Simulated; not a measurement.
The numbers below are computed, except where a source is named.
Problem. These are the eigenvalues of the occupied orbitals of an atom or ion with whole-number occupations (hartree). Level of theory: Dirac Kohn-Sham, BLYP, spin-unpolarised, spherical densities, finite nucleus; Fermi nuclear charge, rms radius of each element as measured or else 0.836 A^(1/3) + 0.57 fm (a radial shooting solver on a logarithmic mesh with Libxc functionals).

orbital  eigenvalue
1s1/2     -3554.900
2s1/2     -675.3839
2p1/2     -651.3738
2p3/2     -555.7738
3s1/2     -193.3732
3p1/2     -182.4548
3p3/2     -160.7877
3d3/2     -142.9358
3d5/2     -138.3734
4s1/2     -72.22447
4p1/2     -67.39385
4p3/2     -61.50368
4d3/2     -53.65713
4d5/2     -52.49928
4f5/2     -42.46619
4f7/2     -42.15652

Which element is it, and in what charge state? The configuration may be excited. Open shells, if any, fill j = l - 1/2 first.

Solution. Z = 85, astatine, charge +31: At31+ in [Kr] 4d10 4f8. The list shows which subshells hold electrons but not how many an open one holds; the 1s level, -3554.9 hartree, gives Z - s = 84.3 by -(Z - s)^2/2, which with screening and relativity narrows Z to a few neighbours, and the depths of the outer levels then fix element, charge and occupations together.

The calculation behind this took 0.12 s on one thread (processor not recorded).
